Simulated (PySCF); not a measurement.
PySCF input file for CBr2, SMILES Br[C]Br (connectivity only; charge and spin as stated), neutral, multiplicity 1, PBE/def2-TZVPD. Geometry optimised at B3LYP-D3(BJ)/def2-TZVP.

```python
import numpy as np
from pyscf import gto, scf, dft, lo
from pyscf.data import radii
from pyscf.prop.polarizability import rks as pol

mol = gto.M(
    atom='''
    C     0.00000000    0.00000000    0.99746169
    Br    0.00000000   -1.55976488   -0.08549672
    Br    0.00000000    1.55976488   -0.08549672
    ''',
    basis='def2-TZVPD',
    charge=0,
    spin=0,
    symmetry=True,
    max_memory=1600,
    verbose=4,
)
mf = dft.RKS(mol, xc='pbe').density_fit(auxbasis='def2-universal-jkfit')
mf.grids.level = 3
mf.conv_tol = 1e-10
mf.max_cycle = 100
mf.kernel()
mf.analyze()

# [left out here: the lines that compute and print the populations, bond orders and multipoles]
```

Program output:

```
PySCF version 2.14.0

[INPUT] verbose = 4
[INPUT] num. atoms = 3
[INPUT] num. electrons = 76
[INPUT] charge = 0
[INPUT] spin (= nelec alpha-beta = 2S) = 0
[INPUT] symmetry True subgroup None
[INPUT] Mole.unit = angstrom
[INPUT] Symbol           X                Y                Z      unit          X                Y                Z       unit  Magmom
[INPUT]  1 C      0.000000000000   0.000000000000   0.997461690000 AA    0.000000000000   0.000000000000   1.884929413846 Bohr   0.0
[INPUT]  2 Br     0.000000000000  -1.559764880000  -0.085496720000 AA    0.000000000000  -2.947528441915  -0.161565385349 Bohr   0.0
[INPUT]  3 Br     0.000000000000   1.559764880000  -0.085496720000 AA    0.000000000000   2.947528441915  -0.161565385349 Bohr   0.0

nuclear repulsion = 324.847523998209
point group symmetry = C2v
symmetry origin: [ 0.00000000e+00  0.00000000e+00 -6.46485254e-09]
symmetry axis x: [-1. -0. -0.]
symmetry axis y: [0. 1. 0.]
symmetry axis z: [0. 0. 1.]
num. orbitals of irrep A1 = 55
num. orbitals of irrep A2 = 23
num. orbitals of irrep B1 = 27
num. orbitals of irrep B2 = 46
number of shells = 51
number of NR pGTOs = 276
number of NR cGTOs = 151
basis = def2-TZVPD
ecp = {}


[settings echo left out]
init E= -5183.58705920232
HOMO (A1) = -0.23431857507347  LUMO (B1) = -0.151784657556465  gap/eV = 2.24586
cycle= 1 E= -5185.48364448787  delta_E= -1.9  |g|= 0.548  |ddm|=  1.9
HOMO (A1) = -0.249089814470931  LUMO (B1) = -0.202622499113889  gap/eV = 1.26444
cycle= 2 E= -5185.44806761721  delta_E= 0.0356  |g|= 0.568  |ddm|= 0.555
HOMO (A1) = -0.200166586451648  LUMO (B1) = -0.134741625413906  gap/eV = 1.78030
cycle= 3 E= -5185.4425093188  delta_E= 0.00556  |g|= 0.462  |ddm|= 0.626
HOMO (A1) = -0.225198830053838  LUMO (B1) = -0.165996742324923  gap/eV = 1.61097
cycle= 4 E= -5185.50710768021  delta_E= -0.0646  |g|= 0.0308  |ddm|= 0.364
HOMO (A1) = -0.228058473114221  LUMO (B1) = -0.16816269997073  gap/eV = 1.62985
[...]
MO #54 (B1 #9), energy= 0.137254827451195 occ= 0
MO #55 (B2 #18), energy= 0.14007106241911 occ= 0
MO #56 (A1 #22), energy= 0.154503500696421 occ= 0
MO #57 (B2 #19), energy= 0.163098053591782 occ= 0
MO #58 (A2 #8), energy= 0.188181267290323 occ= 0
MO #59 (A1 #23), energy= 0.19404437342105 occ= 0
MO #60 (B2 #20), energy= 0.214699388464859 occ= 0
MO #61 (B1 #10), energy= 0.227119988685608 occ= 0
MO #62 (A1 #24), energy= 0.240490735228224 occ= 0
MO #63 (B2 #21), energy= 0.276024223163849 occ= 0
MO #64 (A2 #9), energy= 0.290150748600988 occ= 0
MO #65 (B1 #11), energy= 0.297176304813212 occ= 0
MO #66 (A1 #25), energy= 0.305994241389965 occ= 0
MO #67 (A1 #26), energy= 0.319877184227712 occ= 0
MO #68 (B2 #22), energy= 0.361863769347078 occ= 0
MO #69 (A1 #27), energy= 0.368663630258625 occ= 0
MO #70 (A2 #10), energy= 0.374645117514775 occ= 0
MO #71 (A1 #28), energy= 0.381561285281538 occ= 0
MO #72 (B1 #12), energy= 0.386783610378018 occ= 0
MO #73 (A1 #29), energy= 0.405747175530305 occ= 0
MO #74 (B1 #13), energy= 0.408475198701146 occ= 0
MO #75 (B2 #23), energy= 0.414378949820491 occ= 0
MO #76 (A2 #11), energy= 0.436650103238552 occ= 0
MO #77 (A2 #12), energy= 0.460574739596835 occ= 0
MO #78 (B2 #24), energy= 0.463943112165175 occ= 0
MO #79 (A1 #30), energy= 0.480634514653666 occ= 0
MO #80 (B1 #14), energy= 0.48072793658013 occ= 0
MO #81 (B2 #25), energy= 0.487319159696004 occ= 0
MO #82 (B2 #26), energy= 0.522843838348882 occ= 0
MO #83 (A1 #31), energy= 0.525146791018024 occ= 0
MO #84 (A1 #32), energy= 0.554209469484121 occ= 0
MO #85 (B2 #27), energy= 0.595969635999206 occ= 0
MO #86 (B1 #15), energy= 0.809207778150943 occ= 0
MO #87 (A1 #33), energy= 0.8542147844901 occ= 0
MO #88 (A2 #13), energy= 0.869606054220931 occ= 0
MO #89 (A1 #34), energy= 0.926838774471516 occ= 0
MO #90 (B2 #28), energy= 0.953852955253391 occ= 0
MO #91 (B2 #29), energy= 1.13172394437084 occ= 0
MO #92 (A1 #35), energy= 1.15284470809555 occ= 0
MO #93 (B1 #16), energy= 1.31168019679665 occ= 0
MO #94 (B2 #30), energy= 1.31236422034784 occ= 0
MO #95 (A1 #36), energy= 1.33487655316697 occ= 0
MO #96 (B2 #31), energy= 1.34964503849744 occ= 0
MO #97 (A1 #37), energy= 1.37701153515981 occ= 0
MO #98 (B1 #17), energy= 1.38049254586869 occ= 0
MO #99 (A2 #14), energy= 1.38955896153695 occ= 0
MO #100 (B1 #18), energy= 1.40623563584579 occ= 0
MO #101 (A2 #15), energy= 1.41393287845676 occ= 0
MO #102 (A1 #38), energy= 1.41653601561114 occ= 0
MO #103 (B2 #32), energy= 1.42152016851903 occ= 0
MO #104 (A2 #16), energy= 1.42247249275917 occ= 0
MO #105 (B1 #19), energy= 1.43477006324729 occ= 0
MO #106 (A1 #39), energy= 1.43773604965602 occ= 0
MO #107 (B2 #33), energy= 1.43856604220331 occ= 0
MO #108 (B1 #20), energy= 1.45002361269345 occ= 0
MO #109 (A1 #40), energy= 1.45158233797188 occ= 0
MO #110 (A1 #41), energy= 1.50313379956861 occ= 0
MO #111 (A2 #17), energy= 1.509926901225 occ= 0
MO #112 (B2 #34), energy= 1.52118386226138 occ= 0
MO #113 (B1 #21), energy= 1.57317777297198 occ= 0
MO #114 (A2 #18), energy= 1.60128459868091 occ= 0
MO #115 (A1 #42), energy= 1.61389659583628 occ= 0
MO #116 (B2 #35), energy= 1.63754642182718 occ= 0
MO #117 (A1 #43), energy= 1.64759369850504 occ= 0
MO #118 (B2 #36), energy= 1.68839610711797 occ= 0
MO #119 (A1 #44), energy= 1.69118018510899 occ= 0
MO #120 (A2 #19), energy= 1.72022485218186 occ= 0
MO #121 (B2 #37), energy= 1.72724765222575 occ= 0
MO #122 (B1 #22), energy= 1.8009910404081 occ= 0
MO #123 (B2 #38), energy= 1.85083728428033 occ= 0
MO #124 (A1 #45), energy= 1.95922322393256 occ= 0
MO #125 (A1 #46), energy= 2.32011652281539 occ= 0
MO #126 (B2 #39), energy= 2.36617825001626 occ= 0
MO #127 (B1 #23), energy= 2.64461566893737 occ= 0
MO #128 (A1 #47), energy= 2.69116536324474 occ= 0
MO #129 (A2 #20), energy= 2.82680126402406 occ= 0
MO #130 (B1 #24), energy= 2.85761626976802 occ= 0
MO #131 (B2 #40), energy= 3.00467569089275 occ= 0
MO #132 (A1 #48), energy= 3.06909323120414 occ= 0
MO #133 (B1 #25), energy= 3.0969984813748 occ= 0
MO #134 (B2 #41), energy= 3.14180620620122 occ= 0
MO #135 (A1 #49), energy= 3.21570711276903 occ= 0
MO #136 (A2 #21), energy= 3.23087028287848 occ= 0
MO #137 (B2 #42), energy= 3.53243031974971 occ= 0
MO #138 (A1 #50), energy= 3.64214242636185 occ= 0
MO #139 (B1 #26), energy= 3.97076305633553 occ= 0
MO #140 (A1 #51), energy= 3.98961454066439 occ= 0
MO #141 (A2 #22), energy= 4.00535825732402 occ= 0
MO #142 (B2 #43), energy= 4.00589451355665 occ= 0
MO #143 (B1 #27), energy= 4.0541849035733 occ= 0
MO #144 (A2 #23), energy= 4.0961340163972 occ= 0
MO #145 (B2 #44), energy= 4.10194497134485 occ= 0
MO #146 (A1 #52), energy= 4.14751795849184 occ= 0
MO #147 (B2 #45), energy= 4.45744565681882 occ= 0
MO #148 (A1 #53), energy= 4.47668091286489 occ= 0
MO #149 (B2 #46), energy= 7.60264618446206 occ= 0
MO #150 (A1 #54), energy= 7.6121844274831 occ= 0
MO #151 (A1 #55), energy= 21.4732936387292 occ= 0
 ** Mulliken pop on meta-lowdin orthogonal AOs  **
 ** Mulliken pop  **
pop of  0 C 1s            1.99987
pop of  0 C 2s            1.74678
pop of  0 C 3s            0.01487
pop of  0 C 4s            0.00120
pop of  0 C 5s            0.00004
pop of  0 C 6s            0.00036
pop of  0 C 2px           0.53230
pop of  0 C 2py           0.79596
pop of  0 C 2pz           1.11641
pop of  0 C 3px           0.00001
pop of  0 C 3py           0.00468
pop of  0 C 3pz           0.00219
pop of  0 C 4px           0.00013
pop of  0 C 4py           0.00050
pop of  0 C 4pz           0.00105
pop of  0 C 3dxy          0.00154
pop of  0 C 3dyz          0.00651
pop of  0 C 3dz^2         0.00629
pop of  0 C 3dxz          0.00378
pop of  0 C 3dx2-y2       0.00260
pop of  0 C 4dxy          0.00001
pop of  0 C 4dyz          0.00006
pop of  0 C 4dz^2         0.00024
pop of  0 C 4dxz          0.00022
pop of  0 C 4dx2-y2       0.00032
pop of  0 C 5dxy          0.00010
pop of  0 C 5dyz          0.00011
pop of  0 C 5dz^2         0.00097
pop of  0 C 5dxz          0.00017
pop of  0 C 5dx2-y2       0.00081
pop of  0 C 4f-3          0.00027
pop of  0 C 4f-2          0.00006
pop of  0 C 4f-1          0.00006
pop of  0 C 4f+0          0.00018
pop of  0 C 4f+1          0.00002
pop of  0 C 4f+2          0.00082
pop of  0 C 4f+3          0.00019
pop of  1 Br 1s           1.99997
pop of  1 Br 2s           1.99923
pop of  1 Br 3s           1.99769
pop of  1 Br 4s           1.92151
pop of  1 Br 5s           0.00568
pop of  1 Br 6s           0.00258
pop of  1 Br 7s           0.00130
pop of  1 Br 2px          1.99998
pop of  1 Br 2py          1.99998
pop of  1 Br 2pz          1.99998
pop of  1 Br 3px          1.99970
pop of  1 Br 3py          1.99965
pop of  1 Br 3pz          1.99972
pop of  1 Br 4px          1.72649
pop of  1 Br 4py          1.45074
pop of  1 Br 4pz          1.74726
pop of  1 Br 5px          0.00072
pop of  1 Br 5py          0.00453
pop of  1 Br 5pz          0.00290
pop of  1 Br 6px          0.00015
pop of  1 Br 6py          0.00060
pop of  1 Br 6pz          0.00032
pop of  1 Br 7px          0.00004
pop of  1 Br 7py          0.00029
pop of  1 Br 7pz          0.00028
pop of  1 Br 3dxy         1.99988
pop of  1 Br 3dyz         1.99986
pop of  1 Br 3dz^2        1.99988
pop of  1 Br 3dxz         1.99989
pop of  1 Br 3dx2-y2      1.99987
pop of  1 Br 4dxy         0.00268
pop of  1 Br 4dyz         0.00539
pop of  1 Br 4dz^2        0.00307
pop of  1 Br 4dxz         0.00067
pop of  1 Br 4dx2-y2      0.00310
pop of  1 Br 5dxy         0.00005
pop of  1 Br 5dyz         0.00016
pop of  1 Br 5dz^2        0.00035
pop of  1 Br 5dxz         0.00004
pop of  1 Br 5dx2-y2      0.00019
pop of  1 Br 6dxy         0.00001
pop of  1 Br 6dyz         0.00032
pop of  1 Br 6dz^2        0.00022
pop of  1 Br 6dxz         0.00002
pop of  1 Br 6dx2-y2      0.00012
pop of  1 Br 7dxy         0.00002
pop of  1 Br 7dyz         0.00024
pop of  1 Br 7dz^2        0.00007
pop of  1 Br 7dxz         0.00001
pop of  1 Br 7dx2-y2      0.00011
pop of  1 Br 4f-3         0.00024
pop of  1 Br 4f-2         0.00020
pop of  1 Br 4f-1         0.00036
pop of  1 Br 4f+0         0.00021
pop of  1 Br 4f+1         0.00000
pop of  1 Br 4f+2         0.00046
pop of  1 Br 4f+3         0.00017
pop of  2 Br 1s           1.99997
pop of  2 Br 2s           1.99923
pop of  2 Br 3s           1.99769
pop of  2 Br 4s           1.92151
pop of  2 Br 5s           0.00568
pop of  2 Br 6s           0.00258
pop of  2 Br 7s           0.00130
pop of  2 Br 2px          1.99998
pop of  2 Br 2py          1.99998
pop of  2 Br 2pz          1.99998
pop of  2 Br 3px          1.99970
pop of  2 Br 3py          1.99965
pop of  2 Br 3pz          1.99972
pop of  2 Br 4px          1.72649
pop of  2 Br 4py          1.45074
pop of  2 Br 4pz          1.74726
pop of  2 Br 5px          0.00072
pop of  2 Br 5py          0.00453
pop of  2 Br 5pz          0.00290
pop of  2 Br 6px          0.00015
pop of  2 Br 6py          0.00060
pop of  2 Br 6pz          0.00032
pop of  2 Br 7px          0.00004
pop of  2 Br 7py          0.00029
pop of  2 Br 7pz          0.00028
pop of  2 Br 3dxy         1.99988
pop of  2 Br 3dyz         1.99986
pop of  2 Br 3dz^2        1.99988
pop of  2 Br 3dxz         1.99989
pop of  2 Br 3dx2-y2      1.99987
pop of  2 Br 4dxy         0.00268
pop of  2 Br 4dyz         0.00539
pop of  2 Br 4dz^2        0.00307
pop of  2 Br 4dxz         0.00067
pop of  2 Br 4dx2-y2      0.00310
pop of  2 Br 5dxy         0.00005
pop of  2 Br 5dyz         0.00016
pop of  2 Br 5dz^2        0.00035
pop of  2 Br 5dxz         0.00004
pop of  2 Br 5dx2-y2      0.00019
pop of  2 Br 6dxy         0.00001
pop of  2 Br 6dyz         0.00032
pop of  2 Br 6dz^2        0.00022
pop of  2 Br 6dxz         0.00002
pop of  2 Br 6dx2-y2      0.00012
pop of  2 Br 7dxy         0.00002
pop of  2 Br 7dyz         0.00024
pop of  2 Br 7dz^2        0.00007
pop of  2 Br 7dxz         0.00001
pop of  2 Br 7dx2-y2      0.00011
pop of  2 Br 4f-3         0.00024
pop of  2 Br 4f-2         0.00020
pop of  2 Br 4f-1         0.00036
pop of  2 Br 4f+0         0.00021
pop of  2 Br 4f+1         0.00000
pop of  2 Br 4f+2         0.00046
pop of  2 Br 4f+3         0.00017
 [note: PySCF takes these on meta-Lowdin orbitals]
 ** Mulliken atomic charges  **
charge of    0C =     -0.24167
charge of    1Br =      0.12083
charge of    2Br =      0.12083
Dipole moment(X, Y, Z, Debye):  0.00000, -0.00000, -1.08494
Mulliken charges [ 0.0788 -0.0394 -0.0394] spin [0. 0. 0.]
lowdin charges [-1.0124  0.5062  0.5062] spin [0. 0. 0.]
meta_lowdin charges [-0.2417  0.1208  0.1208] spin [0. 0. 0.]
IAO charges [-0.3292  0.1646  0.1646] spin [0. 0. 0.]
bond order C1-Br2: Mayer 1.210, Wiberg (Lowdin) 2.657
bond order C1-Br3: Mayer 1.210, Wiberg (Lowdin) 2.657
bond order Br2-Br3: Mayer 0.137, Wiberg (Lowdin) 0.694
dipole / D [ 0.      0.     -1.0849] traceless quadrupole (Buckingham) / D A [[ 0.8642  0.      0.    ]
 [ 0.      3.6106  0.    ]
 [ 0.      0.     -4.4748]]
ESP charges [-0.183   0.0915  0.0915]
Isotropic polarizability 63.1542798319
Polarizability anisotropy 46.2864034227
```

The calculation finished and met its thresholds.
